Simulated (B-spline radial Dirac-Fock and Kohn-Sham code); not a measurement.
Form factor and incoherent scattering function of Lr²⁸⁺

System: lawrencium as Lr²⁸⁺, [Xe] 4f14 5d7.

These are calculated numbers from a radial B-spline solver; the model is relativistic Hartree-Fock (Dirac-Fock) wave functions, averaged over the configuration. f₀ is the Fourier transform of the spherical electron density, S the Waller-Hartree incoherent function, and s = sin θ/λ.

| s (Å⁻¹) | f₀ | S |
| --- | --- | --- |
| 0 | 75.000 | 0.000 |
| 0.05 | 74.829 | 0.139 |
| 0.1 | 74.322 | 0.551 |
| 0.15 | 73.491 | 1.213 |
| 0.2 | 72.357 | 2.095 |
| 0.25 | 70.950 | 3.158 |
| 0.3 | 69.304 | 4.359 |
| 0.35 | 67.456 | 5.658 |
| 0.4 | 65.448 | 7.018 |
| 0.45 | 63.320 | 8.407 |
| 0.5 | 61.113 | 9.803 |
| 0.6 | 56.612 | 12.560 |
| 0.7 | 52.201 | 15.229 |
| 0.8 | 48.062 | 17.805 |
| 0.9 | 44.298 | 20.288 |
| 1 | 40.942 | 22.668 |
| 1.1 | 37.975 | 24.925 |
| 1.2 | 35.351 | 27.037 |
| 1.4 | 30.904 | 30.794 |
| 1.6 | 27.210 | 33.995 |
| 1.8 | 24.053 | 36.802 |
| 2 | 21.367 | 39.355 |
| 2.5 | 16.596 | 45.036 |
| 3 | 13.943 | 49.907 |
| 3.5 | 12.235 | 53.903 |
| 4 | 10.754 | 57.015 |
| 5 | 8.071 | 61.337 |
| 6 | 6.229 | 64.276 |

f₀ starts at the number of electrons, 75, and has fallen to half at s ≈ 1.12 Å⁻¹. The sum of ⟨r²⟩ over the electrons is 9.285 bohr².
